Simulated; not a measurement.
`[CH3][Al]([OH])[AlH2]`, relaxed with RKS PBE0-D4/def2-TZVP in the Gaussian-basis code of the program from a PBE-D4/def2-SVP geometry. The force threshold is 0.005 eV/Å; the program also tests the step.

Charge 0, multiplicity 1.

Start:

```xyz
10

C     0.123    1.329    1.387
Al    0.372   -0.186    0.165
O     1.716   -1.211    0.556
Al   -1.114   -0.805   -1.898
H     0.987    1.443    2.075
H    -0.024    2.286    0.843
H    -0.788    1.176    2.007
H     1.932   -1.989    0.017
H    -0.642   -1.897   -2.989
H    -2.563   -0.147   -2.164
```

```tsv
step	energy (eV)	largest force (eV/Å)	largest move (Å)
1	-16368.7310	0.595	0.000
2	-16368.7592	0.370	0.031
3	-16368.7631	0.094	0.019
4	-16368.7636	0.049	0.011
5	-16368.7638	0.025	0.019
6	-16368.7640	0.007	0.010
7	-16368.7641	0.004	0.017
8	-16368.7642	0.024	0.041
9	-16368.7642	0.020	0.002
10	-16368.7643	0.002	0.009
11	-16368.7644	0.008	0.036
14 (rejected)	-16368.7641	0.082	0.086
17 (rejected)	-16368.7645	0.034	0.026
20	-16368.7648	0.022	0.055
23	-16368.7653	0.018	0.063
26 (rejected)	-16368.7655	0.079	0.098
29	-16368.7663	0.044	0.072
32	-16368.7671	0.058	0.111
35	-16368.7678	0.071	0.060
38	-16368.7685	0.025	0.022
41	-16368.7692	0.050	0.069
44	-16368.7699	0.020	0.063
47	-16368.7701	0.007	0.016
50	-16368.7702	0.026	0.014
53	-16368.7703	0.006	0.006
54	-16368.7703	0.004	0.010
```

End:

```xyz
10

C     0.230    1.396    1.257
Al    0.334   -0.249    0.215
O     1.490   -1.376    0.774
Al   -1.118   -0.800   -1.875
H     0.948    1.394    2.081
H     0.431    2.275    0.634
H    -0.771    1.537    1.679
H     1.650   -2.222    0.360
H    -0.645   -0.457   -3.363
H    -2.550   -1.497   -1.764
```

Hardware: 2 threads of an Arm Neoverse V1 on a shared host. Wall time 3.6 min, peak host memory 0.38 GiB.
